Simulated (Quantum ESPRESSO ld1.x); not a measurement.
Species: Mo9+. Configuration: [Ar] 3d10 4s2 4p3. Calculated with ld1.x of Quantum ESPRESSO 7.5: scalar-relativistic Kohn-Sham, LDA (Slater exchange, Perdew-Zunger correlation), spin-polarised, spherical densities, point nucleus; open shells are filled with parallel spins first.

Unscreened Slater integrals over Kohn-Sham orbitals (eV). They are taken over the spin-up orbitals.

\begin{tabular}{lr}
integral & value \\ \hline
F0(4p,4p) & 22.594 \\
F2(4p,4p) & 12.018 \\
F0(4p,4s) & 23.261 \\
G1(4p,4s) & 15.934 \\
F0(4p,3d) & 28.891 \\
F2(4p,3d) & 7.3613 \\
G1(4p,3d) & 2.4653 \\
G3(4p,3d) & 2.3999 \\
F0(4p,3p) & 28.727 \\
F2(4p,3p) & 7.5905 \\
G0(4p,3p) & 2.0197 \\
G2(4p,3p) & 2.4156 \\
F0(4s,4s) & 24.010 \\
F0(4s,3d) & 30.322 \\
G2(4s,3d) & 2.7229 \\
F0(4s,3p) & 30.147 \\
G1(4s,3p) & 2.6243 \\
F0(3d,3d) & 60.161 \\
F2(3d,3d) & 29.665 \\
F4(3d,3d) & 18.853 \\
F0(3d,3p) & 58.174 \\
F2(3d,3p) & 28.111 \\
G1(3d,3p) & 32.848 \\
G3(3d,3p) & 20.866 \\
F0(3p,3p) & 57.114 \\
F2(3p,3p) & 28.739 \\
\end{tabular}

Derived for the open shells (J is the average intra-shell exchange parameter used in DFT+U). 4p: J = F2/5 = 2.404 eV.

The calculation behind this took 0.78 s on one thread (processor not recorded).
